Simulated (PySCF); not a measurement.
Ionisation energy of U⁵⁷⁺ by level of theory

U⁵⁷⁺ [Ar] 3d10 4s2 4p5 (2P) → U⁵⁸⁺ [Ar] 3d10 4s2 4p4 (3P), as a difference of total energies. Calculation: PySCF 2.14, in an even-tempered Gaussian basis (18 s from 8.3 bohr⁻², ratio 2.5; 14 p from 11 bohr⁻², ratio 2.5; 8 d from 19 bohr⁻², ratio 2.5; 4 f from 54 bohr⁻², ratio 2.7; 4 g from 81 bohr⁻², ratio 2.7); scalar relativity by spin-free X2C-1e. Correlated levels: outer shells: [Ne] frozen; virtual orbitals above 40 to 60 times the deepest correlated orbital energy dropped. The calculations carry no spin-orbit coupling.

```
                method  ionisation energy (eV)
                   UHF                  3761.0
                   LDA                  3764.2
                   PBE                  3763.4
                  PBE0                  3763.3
                r2SCAN                  3763.4
                  MN15                  3769.7
                 B3LYP                  3763.7
    MP2 (outer shells)                  3762.7
SCS-MP2 (outer shells)                  3762.6
```

Spin-orbit coupling is strong in these open shells (close to jj coupling). The scalar numbers leave it out and a first-order estimate fails, so it can dominate the gap to the real levels.

Breit and QED terms and the two-electron picture change are absent.

For comparison: 3675 ± 6 eV (theoretical estimate listed by NIST; NIST Atomic Spectra Database, ionization energies).
